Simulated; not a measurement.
Results of a calculation; reference values are marked as such.
Question: These are the eigenvalues of the occupied orbitals of an atom or ion with whole-number occupations (hartree). Code: a radial shooting solver on a logarithmic mesh with Libxc functionals. Model: Dirac Kohn-Sham, RPBE, spin-unpolarised, spherical densities, point nucleus.

orbital  eigenvalue
1s1/2     -4977.962
2s1/2     -952.6009
2p1/2     -919.8137
2p3/2     -726.0329
3s1/2     -245.1669
3p1/2     -230.3714
3p3/2     -184.9736
3d3/2     -162.3681
3d5/2     -153.5275
4s1/2     -64.67055
4p1/2     -57.90200
4p3/2     -45.69312
4d3/2     -35.18104
4d5/2     -32.99367
4f5/2     -19.14566
4f7/2     -18.54624
5s1/2     -14.69566
5p1/2     -11.95254
5p3/2      -8.85558
5d3/2      -4.88649
5d5/2      -4.42726
6s1/2      -2.05124
6p1/2      -1.24971
6p3/2      -0.77672
5f5/2      -0.17024
7s1/2      -0.14321
5f7/2      -0.11137

Which element is it, and in what charge state? The configuration may be excited. Open shells, if any, fill j = l - 1/2 first.

Answer: Z = 98, californium, charge 0: Cf in [Rn] 5f10 7s2. The list shows which subshells hold electrons but not how many an open one holds; the 1s level, -4978 hartree, gives Z - s = 99.8 by -(Z - s)^2/2, which with screening and relativity narrows Z to a few neighbours, and the depths of the outer levels then fix element, charge and occupations together.

The calculation behind this took 0.27 s on one thread (processor not recorded).
